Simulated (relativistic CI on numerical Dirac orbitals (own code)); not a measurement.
# Forbidden lines of Mc XII

These numbers are calculated, not measured: Dirac-Coulomb-Breit CI, KLI orbitals optimised for each configuration, model QED, unscaled Slater integrals (own radial code, finite nucleus).

Configuration list (outside the closed core [Xe] 4f14 5d10): 5f¹⁴6s²6p⁶6d⁴, 5f¹⁴6s²6p⁶6d³7s, 5f¹⁴6s²6p⁶6d³6f, 5f¹⁴6s²6p⁶6d³7p, 5f¹⁴6s²6p⁵6d⁵, 5f¹⁴6s²6p⁶6d²7s7p, 5f¹⁴6s²6p⁶6d²6f7s, 5f¹⁴6s²6p⁶6d³6g, 5f¹⁴6s²6p⁶6d³5g, 5f¹⁴6s²6p⁶6d³7d, 5f¹⁴6s²6p⁶6d³8s, 5f¹⁴6s²6p⁶6d²5g7p, 5f¹⁴6s²6p⁶6d³8p, 5f¹⁴6s6p⁶6d⁵, 5f¹⁴6s²6p⁵6d⁴7s, 5f¹⁴6s²6p⁶6d²5g6f, 5f¹⁴6s²6p⁶6d³7f, 5f¹³6s²6p⁶6d⁵, 5f¹⁴6s²6p⁶6d³9s, 5f¹⁴6s²6p⁶6d²6g7p, 5f¹⁴6s²6p⁵6d⁴8s, 5f¹⁴6s²6p⁶6d²7s², 5f¹⁴6s²6p⁶6d6f7s², 5f¹⁴6s²6p⁶6d7s²7p, 5f¹⁴6s²6p⁶6d6g7s², 5f¹⁴6s²6p⁶6d5g7s², 5f¹⁴6s²6p⁶6d²6f², 5f¹⁴6s²6p⁶6d6f²7s, 5f¹⁴6s²6p⁶6d6f³, 5f¹⁴6s²6p⁶6d6f²7p, 5f¹⁴6s²6p⁶6d6f²6g, 5f¹⁴6s²6p⁶6d5g6f², 5f¹⁴6s²6p⁶6d²7p², 5f¹⁴6s²6p⁶6d7s7p², 5f¹⁴6s²6p⁶6d6f7p², 5f¹⁴6s²6p⁶6d7p³, 5f¹⁴6s²6p⁶6d6g7p², 5f¹⁴6s²6p⁶6d5g7p², 5f¹⁴6s²6p⁶6d²5g7s, 5f¹⁴6s²6p⁶6d5g6f7s, 5f¹⁴6s²6p⁶6d5g7s7p, 5f¹⁴6s²6p⁶6d5g6g7s, 5f¹⁴6s²6p⁶6d5g²7s. Double excitations out of closed p, d and f shells are left out; levels of such configurations are missing from the list, as are those of other unlisted configurations, and high levels can miss mixing partners. These lack a partner that the ground configuration has and come out too high: 5f¹⁴6s²6p⁶6d³7d, 5f¹⁴6s²6p⁶6d³8s, 5f¹⁴6s²6p⁶6d³8p, 5f¹⁴6s²6p⁵6d⁴7s, 5f¹⁴6s²6p⁶6d³7f.

| λ vac (nm) | Lower | Upper | Type | A (s⁻¹) | gf | Branching (%) |
| --- | --- | --- | --- | --- | --- | --- |
| 138.70 | 5f¹⁴6s²6p⁶6d⁴ ³F3 [5] | 5f¹⁴6s²6p⁶6d⁴ ³F4 [17] | M1 | 8.33e+02 | 2.16e-06 | 68.9 |
| 151.26 | 5f¹⁴6s²6p⁶6d⁴ ³F3 [5] | 5f¹⁴6s²6p⁶6d⁴ ³F2 [16] | M1 | 2.38e+03 | 4.07e-06 | 72.0 |
| 159.47 | 5f¹⁴6s²6p⁶6d⁴ ⁵D0 [6] | 5f¹⁴6s²6p⁶6d⁴ ³D1 [21] | M1 | 2.50e+03 | 2.86e-06 | 36.6 |
| 164.25 | 5f¹⁴6s²6p⁶6d⁴ ⁵D2 [7] | 5f¹⁴6s²6p⁶6d⁴ ³D1 [21] | M1 | 2.55e+03 | 3.10e-06 | 37.5 |
| 179.00 | 5f¹⁴6s²6p⁶6d⁴ ⁵D2 [7] | 5f¹⁴6s²6p⁶6d⁴ ³F3 [19] | M1 | 3.02e+03 | 1.02e-05 | 55.9 |
| 179.82 | 5f¹⁴6s²6p⁶6d⁴ ³H5 [10] | 5f¹⁴6s²6p⁶6d⁴ ¹I6 [24] | M1 | 1.28e+03 | 8.04e-06 | 55.2 |
| 179.95 | 5f¹⁴6s²6p⁶6d⁴ ³F4 [4] | 5f¹⁴6s²6p⁶6d⁴ ³F3 [13] | M1 | 1.11e+03 | 3.79e-06 | 77.7 |
| 186.84 | 5f¹⁴6s²6p⁶6d⁴ ³H4 [8] | 5f¹⁴6s²6p⁶6d⁴ ⁵D4 [20] | M1 | 3.14e+03 | 1.48e-05 | 68.8 |
| 187.26 | 5f¹⁴6s²6p⁶6d⁴ ⁵D1 [2] | 5f¹⁴6s²6p⁶6d⁴ ⁵D2 [7] | M1 | 2.83e+03 | 7.44e-06 | 81.6 |
| 188.27 | 5f¹⁴6s²6p⁶6d⁴ ³H5 [10] | 5f¹⁴6s²6p⁶6d⁴ ³G5 [23] | M1 | 7.25e+02 | 4.24e-06 | 28.0 |
| 191.51 | 5f¹⁴6s²6p⁶6d⁴ ⁵D3 [9] | 5f¹⁴6s²6p⁶6d⁴ ⁵D4 [20] | M1 | 1.16e+03 | 5.75e-06 | 25.5 |
| 193.17 | 5f¹⁴6s²6p⁶6d⁴ ⁵D3 [9] | 5f¹⁴6s²6p⁶6d⁴ ³F3 [19] | M1 | 1.97e+03 | 7.71e-06 | 36.4 |
| 193.87 | 5f¹⁴6s²6p⁶6d⁴ ⁵D1 [2] | 5f¹⁴6s²6p⁶6d⁴ ⁵D0 [6] | M1 | 5.40e+03 | 3.05e-06 | 100.0 |
| 196.53 | 5f¹⁴6s²6p⁶6d⁴ ³H6 [12] | 5f¹⁴6s²6p⁶6d⁴ ¹I6 [24] | M1 | 1.03e+03 | 7.72e-06 | 44.4 |
| 201.58 | 5f¹⁴6s²6p⁶6d⁴ ⁵D2 [3] | 5f¹⁴6s²6p⁶6d⁴ ³P1 [11] | M1 | 2.08e+03 | 3.80e-06 | 97.1 |
| 208.20 | 5f¹⁴6s²6p⁶6d⁴ ³F4 [4] | 5f¹⁴6s²6p⁶6d⁴ ³H5 [10] | M1 | 1.02e+03 | 7.29e-06 | 99.4 |
| 237.17 | 5f¹⁴6s²6p⁶6d⁴ ⁵D2 [3] | 5f¹⁴6s²6p⁶6d⁴ ⁵D3 [9] | M1 | 8.36e+02 | 4.93e-06 | 43.7 |
| 245.79 | 5f¹⁴6s²6p⁶6d⁴ ³P0 [1] | 5f¹⁴6s²6p⁶6d⁴ ⁵D1 [2] | M1 | 1.77e+03 | 4.82e-06 | 100.0 |
| 249.28 | 5f¹⁴6s²6p⁶6d⁴ ³F4 [4] | 5f¹⁴6s²6p⁶6d⁴ ³H4 [8] | M1 | 1.62e+03 | 1.36e-05 | 88.2 |
| 268.90 | 5f¹⁴6s²6p⁶6d⁴ ³F3 [5] | 5f¹⁴6s²6p⁶6d⁴ ⁵D3 [9] | M1 | 1.07e+03 | 8.11e-06 | 55.9 |

Terms are leading LS components. Brackets give the number of a level in order of energy, since labels repeat. The list gives strong lines, with weight on those to low levels, among the lowest 400 of 12909 levels, so that lines to higher ones, which can be the strongest, are missing. Levels whose partners in the same complex of configurations lie outside the list can be far off, and so can their lines. Rates are taken at the computed energies, electric ones in the length gauge.

At this charge energies of transitions that change n are usually good to better than 1 %, and those within a shell (Δn = 0) to a few per cent. Terms inside the open d or f shell come out 10 to 20 % too wide with unscaled integrals. Levels and lines within the n = 5 or 6 shells can be off by up to 10 % or somewhat more, and those that change n by about 2 %, since core polarisation is missing.

LS names give the leading component of a level, which can be under half, so a name can repeat, a term be missing and a line seem to break the LS rules.

The calculation behind this took 34 s of wall time on one thread of Arm Neoverse N1. The host was shared with other jobs.
